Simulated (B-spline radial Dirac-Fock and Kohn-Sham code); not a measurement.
**Rn²⁷⁺: M5-N45N45 lines in intermediate coupling**

System: radon as Rn²⁷⁺, configuration [Kr] 4d10 4f13.

Method: multi-electron Dirac-Fock with separately optimised hole states, Breit and Lamb-shift corrections added in first order. Computed with a radial finite-basis atomic code. The two-hole levels come from diagonalising the Coulomb interaction among the jj configurations; intensities are independent-particle Coulomb rates. Kinetic energies are from the vacuum level. Correlation energy is missing from these numbers. Open outer shells are spectators and are not coupled to the holes.

```tsv
kinetic energy (eV)	J	leading jj holes (weight)	leading LS term (weight)	intensity (%)
1003.7	0	N4N4 (0.99)	¹S0 (0.52)	0.3
1014.9	2	N4N4 (0.99)	³F2 (0.59)	0.6
1041.3	4	N4N5 (0.99)	¹G4 (0.87)	21.6
1042.1	1	N4N5 (1.00)	³P1 (1.00)	6.3
1044.1	2	N4N5 (0.99)	³P2 (0.51)	9.8
1048.4	3	N4N5 (1.00)	³F3 (1.00)	10.3
1065.4	0	N5N5 (0.99)	³P0 (0.52)	5.5
1074.4	2	N5N5 (1.00)	¹D2 (0.49)	19.0
1078.4	4	N5N5 (0.99)	³F4 (0.87)	26.7
```

The strongest line, by its leading LS label ³F4, lies at 1078.4 eV. The mean weight of the leading component is 0.99 in jj and 0.71 in LS coupling, so jj labels describe these levels better.
